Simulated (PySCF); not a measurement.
## Telling isomers of C₈H₉N₃ apart by NMR

Computed data (PySCF 2.14): PBE0/pcSseg-1 with gauge-including orbitals, GFN2-xTB structure. One computed conformer, gas phase, relativity neglected, averaged over atoms made equivalent by symmetry, fast rotation or ring inversion.

Scale: $^{1}$H (σref 31.72) and $^{13}$C (σref 186.93) against TMS (reference shieldings calculated alike). Where no couplings were computed, multiplicities follow the n + 1 count of equivalent neighbours, and m marks all less simple cases (inequivalent or close neighbours, rings, F or P nearby). Shifts are as computed. Against solution values, carbons near 30 ppm lie about +3 ppm off and those near 130 ppm about +5 ppm. Of 1211 compounds with measured shifts, 218 miss one by over three times the rms of a fit or turn the order of signals round; such compounds aren't used in these exercises.

(1) Tabulate the signals of `Cc1cccc2c1nnn2C`, `Cc1ccc2nn(C)nc2c1`, `CCc1nnc(C)cc1C#N`, `Cc1cccc2nnn(C)c12`, `CC(C)c1cnnc(C#N)c1` and their relative energies.

(2) What is the quickest way to tell Cc1ccc2nn(C)nc2c1 from CC(C)c1cnnc(C#N)c1?

(3) What is the quickest way to tell Cc1cccc2c1nnn2C from Cc1ccc2nn(C)nc2c1?

(4) What is the quickest way to tell Cc1cccc2c1nnn2C from CC(C)c1cnnc(C#N)c1?

## Answers

(1) 
```json
{"SMILES": "Cc1cccc2c1nnn2C", "carbon types": "3×C 3×CH 2×CH3", "δC": "151.3, 140.4, 138.4, 131.0, 127.7, 109.7, 34.7, 20.2", "δH": "7.67 (m, 1H), 7.58 (m, 1H), 7.48 (d, 1H), 4.43 (s, 3H), 3.05 (s, 3H)", "E rel. (kcal/mol)": "0.0"}
{"SMILES": "Cc1ccc2nn(C)nc2c1", "carbon types": "3×C 3×CH 2×CH3", "δC": "150.3, 148.7, 140.6, 132.7, 123.7, 122.5, 43.2, 25.1", "δH": "8.16 (d, 1H), 7.99 (s, 1H), 7.59 (d, 1H), 4.54 (s, 3H), 2.68 (s, 3H)", "E rel. (kcal/mol)": "0.1"}
{"SMILES": "CCc1nnc(C)cc1C#N", "carbon types": "4×C 1×CH 1×CH2 2×CH3", "δC": "167.9, 161.7, 133.4, 122.2, 113.9, 34.2, 24.8, 18.1", "δH": "7.47 (s, 1H), 3.46 (q, 2H), 3.03 (s, 3H), 1.43 (t, 3H)", "E rel. (kcal/mol)": "20.0"}
{"SMILES": "Cc1cccc2nnn(C)c12", "carbon types": "3×C 3×CH 2×CH3", "δC": "152.7, 139.6, 131.6, 128.3, 124.9, 124.5, 37.4, 21.1", "δH": "8.27 (d, 1H), 7.55 (m, 1H), 7.48 (m, 1H), 4.67 (s, 3H), 3.00 (s, 3H)", "E rel. (kcal/mol)": "2.5"}
{"SMILES": "CC(C)c1cnnc(C#N)c1", "carbon types": "3×C 3×CH 2×CH3", "δC": "153.3, 152.2, 144.2, 137.5, 122.7, 38.4, 26.2", "δH": "9.63 (s, 1H), 7.65 (s, 1H), 2.59 (sept, 1H), 1.39 (d, 6H)", "E rel. (kcal/mol)": "27.4"}
```

Energies are electronic energies at PBE0/pcSseg-1 on these geometries, without zero-point or thermal terms, each for the one conformer computed, which needn't be the lowest.

(2) Count the carbon signals: 8 against 7. The first has a methyl carbon bonded to N (CH3) at 43.2 ppm, the second an sp3 CH on an aromatic ring at 38.4 ppm. Their most deshielded carbons lie at 150.3 and 153.3 ppm. In the proton spectra the most deshielded non-exchanging signals are 8.16 (d, 1H) and 9.63 (s, 1H).

(3) Both give the same number of carbon signals, with the same numbers of each carbon type, so the positions decide. The first has an aromatic CH at 109.7 ppm, the second a methyl carbon bonded to N (CH3) at 43.2 ppm. Their most deshielded carbons lie at 151.3 and 150.3 ppm. In the proton spectra the most deshielded non-exchanging signals are 7.67 (m, 1H) and 8.16 (d, 1H).

(4) Count the carbon signals: 8 against 7. The first has an aromatic CH at 109.7 ppm, the second an sp3 CH on an aromatic ring at 38.4 ppm. Their most deshielded carbons lie at 151.3 and 153.3 ppm. In the proton spectra the most deshielded non-exchanging signals are 7.67 (m, 1H) and 9.63 (s, 1H).

Run times: 5 timed runs behind this (PBE0/pcSseg-1 NMR shielding; inputs of 20 atoms) took 46 s to 2.4 min of wall time each (median 60 s), on one thread of various Arm Neoverse and Intel Xeon processors (where recorded). Some hosts were shared with other jobs, which can slow a run.
